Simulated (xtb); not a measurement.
Someone meant to run GFN2-xTB with ALPB(water) run with xtb 6.7.1 on C3H8ClSi (SMILES [CH2][Si](C)(C)Cl), doublet, geometry from GFN2-xTB.

The xtb input:
```
$ xtb mol.xyz --gfn 2 --chrg 0 --uhf 1 --alpb water --json

# file mol.xyz
14

C    -0.70584325    1.70340527   -0.82508452
Si   -0.09463673    0.04094741   -0.30697374
C     1.45040532   -0.48913705   -1.30131529
C    -1.43449923   -1.30658142   -0.52096936
Cl    0.41693889    0.12177942    1.66897369
H    -0.76081437    2.54021788   -0.15171481
H    -1.03515054    1.90823411   -1.82795246
H     2.27077492    0.20649700   -1.15373599
H     1.79263419   -1.47424205   -0.99730754
H     1.79263419   -1.47424205   -0.99730754
H     1.23235521   -0.52517622   -2.36360615
H    -1.05909208   -2.28228528   -0.22593610
H    -2.30914169   -1.09123296    0.08509850
H    -1.75498966   -1.37164729   -1.55555086
```

Output, abridged:

```
   ID    Z sym.   atoms
    1    6 C      1, 3, 4
    2   14 Si     2
    3   17 Cl     5
    4    1 H      6-14

           -------------------------------------------------
          |                Calculation Setup                |
           -------------------------------------------------

########################################################################
[ERROR] Program stopped due to fatal error
-3- Some atoms in the start geometry are *very* close
-2- XTB REFUSES TO CONTINUE WITH THIS CALCULATION!
-1- Found *very* short distance of  0.000E+00 for H9-H10
########################################################################
```

**Question.** What went wrong, and how is it mended?

**Answer.** The line of atom 9 was pasted twice. The program stops before any SCF cycle: `-1- Found *very* short distance of  0.000E+00 for H9-H10`. Mend: delete the second copy.
```diff
 # file mol.xyz
-14
+13
-H     1.79263419   -1.47424205   -0.99730754
```
The mended run converges to -16.72838 Eh.
